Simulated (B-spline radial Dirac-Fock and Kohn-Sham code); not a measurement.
# K emission of Cf

System: the free californium atom, configuration 1s2 2s2 2p6 3s2 3p6 3d10 4s2 4p6 4d10 4f14 5s2 5p6 5d10 5f10 6s2 6p6 6d2 (an excited configuration).

Method: a relativistic independent-particle model: LDA orbitals of the hole state, radiative multipoles to third order, Auger rates from the Coulomb interaction with a continuum orbital, Dirac-Fock energies. Computed with a radial atomic solver.

```
        line  multipole  energy (eV)  width (meV)  share (%)
        K-L1         M1     108915.9          218      0.187
  Kα2 (K-L2)         E1     109827.6        35400       30.3
  Kα1 (K-L3)         E1     115029.8        54900       47.0
        K-M1         M1     128167.0         70.4     0.0602
  Kβ3 (K-M2)         E1     128581.1         6320       5.41
  Kβ1 (K-M3)         E1     129809.3        12700       10.8
Kβ5'' (K-M4)         E2     130449.4          257      0.220
 Kβ5' (K-M5)         E2     130686.2          282      0.241
        K-N1         M1     133114.5         21.1     0.0180
Kβ2'' (K-N2)         E1     133305.5         1610       1.38
 Kβ2' (K-N3)         E1     133638.6         3380       2.89
        K-N4         E2     133939.4         79.2     0.0678
        K-N5         E2     133999.2         87.5     0.0748
        K-O2         E1     134593.0          413      0.354
        K-O3         E1     134676.1          864      0.739
        K-O4         E2     134794.2         18.0     0.0154
        K-O5         E2     134806.8         19.7     0.0168
        K-P2         E1     134900.9         69.9     0.0598
        K-P3         E1     134914.1          126      0.108
```

The listed lines hold 100.0 % of the radiative rate. The radiative width is 117 eV in the length form and 120 eV in the velocity form; the two differ because the transition energies are not eigenvalue differences of the potential that gave the orbitals. Kα2/Kα1 is 0.644 and Kβ/Kα is 0.291.
